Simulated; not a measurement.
Spin states of [Zn(OH)]+ ([OH][Zn+]). Each multiplicity (1, 3) was relaxed separately, from its own r2SCANh/def2-TZVP geometry; that of the singlet:

```xyz
3

Zn    -0.8787    -0.6809    -0.7309
O      0.4063    -0.1415     0.3260
H      0.4725     0.8223     0.4048
```

Charge 1. Energies are electronic, without zero-point terms. Only these multiplicities were tried. The multiplicity alone is fixed; the spatial state is the one that the search reached.

Results with frozen-core CCSD(T)/def2-TZVP (restricted for the singlet, unrestricted otherwise):

| state | ΔE (kcal/mol) | <S²> of the reference | point group | bonding | Hessian |
|---|---|---|---|---|---|
| singlet | 0.0 | 0.00 | Cs | same bonds | minimum |
| triplet | 36.9 | 2.01 | Cs | same bonds | minimum |

- singlet: distances Zn1–O2 1.760 Å.
- triplet: distances Zn1–O2 2.177 Å.

Frozen core orbitals: 6, fewer than the noble-gas cores hold.
